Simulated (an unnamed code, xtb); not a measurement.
GFN2-xTB against B3LYP (VWN5)-D3(BJ) for C2H3S2 (charge +1), multiplicity 1. Each level is taken at its own relaxed geometries (xtb for GFN2-xTB; the unnamed code for the rest; where no basis is named, def2-TZVP; DFT functionals carry a dispersion term only where D3 is named).

The structure compared is the lowest at B3LYP (VWN5)-D3(BJ) among those that both levels reach and that pass the checks made (modes over 15 cm⁻¹, clear bonding, no singlet with degenerate open orbitals and, where defined, T1 under 0.022 for singlets or 0.03 for open shells and <S²> within 0.1 of the pure value). Its geometry at B3LYP (VWN5)-D3(BJ):

```xyz
7

S      1.3639     1.2039    -0.1205
S     -0.6275     1.6748     0.2583
C     -0.6427    -0.1688     0.0931
C      0.7962    -0.3308    -0.1644
H     -1.2800    -0.4953    -0.7357
H     -0.9850    -0.6546     1.0131
H      1.3752    -1.2291    -0.3439
```
Charge +1, spin multiplicity 1.

```tsv
quantity	GFN2-xTB	B3LYP (VWN5)-D3(BJ)	GFN2-xTB − B3LYP (VWN5)-D3(BJ)
C#C[SH+]S (C1) above C1=[S+]SC1 (Cs) (kcal/mol)	37.9	39.1	-1.2
S=[C+]CS (C1) above C1=[S+]SC1 (Cs) (kcal/mol)	17.9	2.3	+15.6
mean C–C bond (Å)	1.463	1.471	-0.008
mean C–H bond (Å)	1.088	1.091	-0.003
shortest S–C bond (Å)	1.657	1.637	+0.020
longest S–C bond (Å)	1.835	1.851	-0.016
mean S–S bond (Å)	2.058	2.081	-0.024
highest mode (cm⁻¹)	3112	3202	-89
harmonic zero-point energy (kcal/mol)	27.21	28.30	-1.10
```

Energy differences are electronic, without zero-point terms. The ab initio and DFT runs are restricted. Only some starts were tried; other isomers or loose complexes may lie lower. Modes are matched by rank, not by symmetry. 

B3LYP (VWN5)-D3(BJ) is itself an approximate functional, so these are differences between two approximations. Differences are taken before rounding.
Bonds are judged by distance (1.2 times the sum of covalent radii, 1.32 for bridging hydrogen, 1.5 where pieces are held stiffly; atoms across a flat four-ring of two O, N, S or halogen bridges, and doubly bridged s-block atoms, are not joined).
